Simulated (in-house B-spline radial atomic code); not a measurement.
Whole-atom quantities along the 84-electron series, configuration [Xe] 4f14 5d10 6s2 6p4. Breit and QED terms are first order and not part of the total energy; the density at the nucleus is averaged over the nuclear charge. Computed with an all-electron radial atomic-structure program (B-spline basis): Dirac-Hartree-Fock, average of the configuration, finite nuclei.

| ion | Z | E/Z² (Eh) | Σ<r²> (bohr²) | n(0)/Z³ (bohr⁻³) | Lamb diamagnetic shielding (ppm) | repulsion over attraction | Breit energy (eV) | self-energy (eV) | vacuum polarisation (eV) | Dirac less non-relativistic energy (Eh) |
| --- | --- | --- | --- | --- | --- | --- | --- | --- | --- | --- |
| Po | 84 | -3.1506 | 76.757 | 4.8658 | 11926.5 | 0.14403 | 717.39 | 629.31 | -131.28 | -1554.41 |
| At+ | 85 | ? | ? | ? | ? | ? | ? | ? | ? | ? |
| Rn2+ | 86 | ? | ? | ? | ? | ? | ? | ? | ? | ? |
| Fr3+ | 87 | -3.2112 | 50.346 | 5.5233 | 12638.7 | 0.14062 | 813.45 | 727.25 | -158.72 | -1832.03 |
| Ra4+ | 88 | -3.2315 | 45.658 | 5.776 | 12881.8 | 0.13939 | 847.61 | 762.84 | -169.06 | -1933.47 |
| Ac5+ | 89 | -3.2518 | 41.82 | 6.0863 | 13128.5 | 0.13813 | 882.9 | 800.03 | -180.17 | -2039.92 |
| Th6+ | 90 | -3.272 | 38.592 | 6.3191 | 13377.8 | 0.13685 | 919.29 | 838.87 | -191.76 | -2150.75 |
| Pa7+ | 91 | -3.2924 | 35.823 | 6.6891 | 13631.8 | 0.13554 | 956.94 | 879.5 | -204.41 | -2267.47 |
| U8+ | 92 | -3.3127 | 33.412 | 6.921 | 13888.1 | 0.13423 | 995.69 | 921.94 | -217.44 | -2388.57 |

Fill in the row of At+.

E/Z² (Eh): -3.1708; Σ<r²> (bohr²): 64.373; n(0)/Z³ (bohr⁻³): 5.1028; Lamb diamagnetic shielding (ppm): 12161.6; repulsion over attraction: 0.14295; Breit energy (eV): 748.39; self-energy (eV): 660.57; vacuum polarisation (eV): -139.94; Dirac less non-relativistic energy (Eh): -1642.85.

Fill in the row of Rn2+.

E/Z² (Eh): -3.191; Σ<r²> (bohr²): 56.302; n(0)/Z³ (bohr⁻³): 5.2742; Lamb diamagnetic shielding (ppm): 12398.5; repulsion over attraction: 0.14181; Breit energy (eV): 780.37; self-energy (eV): 693.18; vacuum polarisation (eV): -148.97; Dirac less non-relativistic energy (Eh): -1735.08.

With what power of Z does the column «Breit energy (eV)» change over this range?

A fit of the logarithm of its size against log Z from Z = 84 to 92 has slope 3.60.

Time and hardware: 18 timed runs behind this needed 0.09 to 1.8 s of wall time each (median 0.76 s), on one thread (processor not recorded).
